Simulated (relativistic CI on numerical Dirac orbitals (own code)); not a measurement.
**Forbidden transitions in Ac XXV**

Calculated at this level of theory: Dirac-Coulomb-Breit CI, orbitals from a KLI potential per configuration, model QED (radiative potential, 1s self-energy scaled to tabulated hydrogen-like ionisation energies), unscaled Slater integrals (own radial code, finite nucleus).

Configuration list (outside the closed core [Kr] 4d10): 4f¹⁴5s²5p³, 4f¹⁴5s5p⁴, 4f¹⁴5s²5p²5d, 4f¹⁴5s5p³5d, 4f¹⁴5s²5p²5f, 4f¹³5s²5p⁴, 4f¹⁴5s5p³5f, 4f¹⁴5s²5p²5g, 4f¹⁴5p⁴5d, 4f¹⁴5s²5p²6s, 4f¹⁴5s5p²5d², 4f¹⁴5s5p³5g, 4f¹⁴5s²5p5d5f, 4f¹⁴5s²5p²6p, 4f¹³5s²5p³5d, 4f¹⁴5p⁴6s, 4f¹⁴5s5p³6s, 4f¹⁴5s²5p²6d, 4f¹⁴5s5p²5d6s, 4f¹⁴5s²5p5f6s, 4f¹⁴5p⁵, 4f¹³5p⁶, 4f¹⁴5s²5p5d², 4f¹⁴5s²5d³, 4f¹⁴5s5p5d³, 4f¹⁴5s²5d²5f, 4f¹⁴5s5p5d²5f, 4f¹⁴5p³5d², 4f¹⁴5p²5d³, 4f¹⁴5p²5d²5f, 4f¹³5p⁴5d², 4f¹⁴5s²5p5f², 4f¹⁴5s²5d5f², 4f¹⁴5s5p5d5f², 4f¹⁴5s²5f³, 4f¹⁴5s5p5f³, 4f¹⁴5s²5p5d6s, 4f¹⁴5s²5d²6s, 4f¹⁴5s5p5d²6s, 4f¹⁴5s²5d5f6s, 4f¹⁴5s5p5d5f6s, 4f¹⁴5p⁴5f, 4f¹³5p⁵5f, 4f¹⁴5s5p²5d5f, 4f¹⁴5p²5d5f², 4f¹⁴5s²5p6s², 4f¹⁴5s²5d6s², 4f¹⁴5s5p5d6s², 4f¹⁴5s²5f6s², 4f¹⁴5s5p5f6s². Double excitations out of closed p, d and f shells are left out; levels of such configurations are missing from the list, as are those of other unlisted configurations, and high levels can miss mixing partners. These lack a partner that the ground configuration has and come out too high: 4f¹³5s²5p³5d, 4f¹⁴5s²5p²5g, 4f¹⁴5s5p³5g, 4f¹⁴5s²5p²6p, 4f¹⁴5s²5p²6d.

```
λ vac (nm)                      Lower                      Upper  Type   A (s⁻¹)  E lower (cm⁻¹)  E upper (cm⁻¹)
    6.1922      4f¹⁴5s²5p³ ²P°3/2 [1]     4f¹³5s²5p⁴ ²F°7/2 [32]    E2  4.61e+06               0         1614945
    21.260  4f¹³5s²5p³5d ⁴H13/2 [175]  4f¹³5s²5p³5d ⁶H15/2 [400]    M1  3.54e+04         2371213         2841575
    21.523      4f¹⁴5s²5p³ ⁴S°3/2 [2]      4f¹⁴5s²5p³ ²P°3/2 [7]    E2  5.36e+04          400446          865072
    21.523      4f¹⁴5s²5p³ ⁴S°3/2 [2]      4f¹⁴5s²5p³ ²P°3/2 [7]    M1  1.56e+06          400446          865072
    21.561    4f¹³5s²5p⁴ ⁴G°11/2 [30]    4f¹³5s²5p⁴ ²H°11/2 [92]    M1  6.03e+05         1612155         2075960
    21.758      4f¹⁴5s²5p³ ²P°3/2 [1]      4f¹⁴5s²5p³ ²P°1/2 [4]    E2  1.24e+05               0          459611
    21.758      4f¹⁴5s²5p³ ²P°3/2 [1]      4f¹⁴5s²5p³ ²P°1/2 [4]    M1  7.74e+05               0          459611
    22.394  4f¹³5s²5p³5d ²H11/2 [171]  4f¹³5s²5p³5d ²K15/2 [384]    E2  3.33e+04         2365402         2811950
    22.517    4f¹⁴5s²5p²5d ⁴D7/2 [15]    4f¹⁴5s²5p²5d ⁴F9/2 [45]    E2  5.94e+04         1229868         1673976
    22.517    4f¹⁴5s²5p²5d ⁴D7/2 [15]    4f¹⁴5s²5p²5d ⁴F9/2 [45]    M1  4.42e+05         1229868         1673976
    22.689  4f¹³5s²5p³5d ⁴H13/2 [175]  4f¹³5s²5p³5d ²K15/2 [384]    E2  7.48e+04         2371213         2811950
    22.689  4f¹³5s²5p³5d ⁴H13/2 [175]  4f¹³5s²5p³5d ²K15/2 [384]    M1  2.04e+05         2371213         2811950
    22.805      4f¹⁴5s²5p³ ²D°5/2 [3]      4f¹⁴5s²5p³ ²P°3/2 [7]    E2  2.35e+05          426581          865072
    22.805      4f¹⁴5s²5p³ ²D°5/2 [3]      4f¹⁴5s²5p³ ²P°3/2 [7]    M1  3.69e+05          426581          865072
    23.442      4f¹⁴5s²5p³ ²P°3/2 [1]      4f¹⁴5s²5p³ ²D°5/2 [3]    E2  1.23e+05               0          426581
    23.442      4f¹⁴5s²5p³ ²P°3/2 [1]      4f¹⁴5s²5p³ ²D°5/2 [3]    M1  2.10e+05               0          426581
    23.746  4f¹³5s²5p³5d ⁴H11/2 [181]  4f¹³5s²5p³5d ²K15/2 [384]    E2  2.21e+04         2390835         2811950
    24.018    4f¹⁴5s²5p²5d ²G9/2 [21]    4f¹⁴5s²5p²5d ⁴F9/2 [45]    E2  6.55e+04         1257627         1673976
    24.018    4f¹⁴5s²5p²5d ²G9/2 [21]    4f¹⁴5s²5p²5d ⁴F9/2 [45]    M1  5.41e+05         1257627         1673976
    24.020        4f¹⁴5s5p⁴ ⁴P5/2 [6]    4f¹⁴5s²5p²5d ²G9/2 [21]    E2  3.40e+04          841308         1257627
    24.441  4f¹³5s²5p³5d ⁴I15/2 [189]  4f¹³5s²5p³5d ⁶H15/2 [400]    M1  7.56e+05         2432422         2841575
    24.663      4f¹⁴5s²5p³ ²P°1/2 [4]      4f¹⁴5s²5p³ ²P°3/2 [7]    M1  3.01e+05          459611          865072
    24.972      4f¹⁴5s²5p³ ²P°3/2 [1]      4f¹⁴5s²5p³ ⁴S°3/2 [2]    E2  2.95e+04               0          400446
    24.972      4f¹⁴5s²5p³ ²P°3/2 [1]      4f¹⁴5s²5p³ ⁴S°3/2 [2]    M1  1.19e+06               0          400446
    26.191  4f¹³5s²5p³5d ⁴H13/2 [207]  4f¹³5s²5p³5d ⁶H15/2 [400]    M1  7.36e+04         2459767         2841575
    28.522    4f¹⁴5s²5p²5d ²F7/2 [22]    4f¹⁴5s²5p²5d ⁴F9/2 [45]    M1  3.14e+05         1323367         1673976
    28.607        4f¹⁴5s5p⁴ ⁴P5/2 [8]    4f¹⁴5s²5p²5d ²G9/2 [21]    E2  1.06e+04          908064         1257627
    30.780  4f¹³5s²5p³5d ⁴H13/2 [238]  4f¹³5s²5p³5d ⁶H15/2 [400]    M1  1.99e+05         2516693         2841575
    30.854  4f¹³5s²5p³5d ²I13/2 [240]  4f¹³5s²5p³5d ⁶H15/2 [400]    M1  1.08e+05         2517465         2841575
    127.88    4f¹⁴5s²5p²5d ²G7/2 [14]    4f¹⁴5s²5p²5d ²G9/2 [21]    M1  5.58e+03         1179427         1257627
```

Terms are leading LS components. Brackets give the number of a level in order of energy, since labels repeat. The list gives strong lines, with weight on those to low levels, among the lowest 400 of 10163 levels, so that lines to higher ones, which can be the strongest, are missing. Levels whose partners in the same complex of configurations lie outside the list can be far off, and so can their lines. Rates are taken at the computed energies, electric ones in the length gauge.

At this charge energies of transitions that change n are usually good to better than 1 %, and those within a shell (Δn = 0) to a few per cent.

(1) From the table, what is the radiative lifetime of 4f¹³5s²5p³5d ⁶H15/2?

## Answers

(1) The listed rates from this level add up to about 1.17e+06 s⁻¹, 97 % of its decay; with all channels τ = 8.30e-07 s.

LS names give the leading component of a level, which can be under half, so a name can repeat, a term be missing and a line seem to break the LS rules.

Cost: the run behind this needed 19 s on one thread of Intel Xeon Platinum 8259CL (Skylake/Cascade Lake). The host was shared with other jobs, which can slow a run.
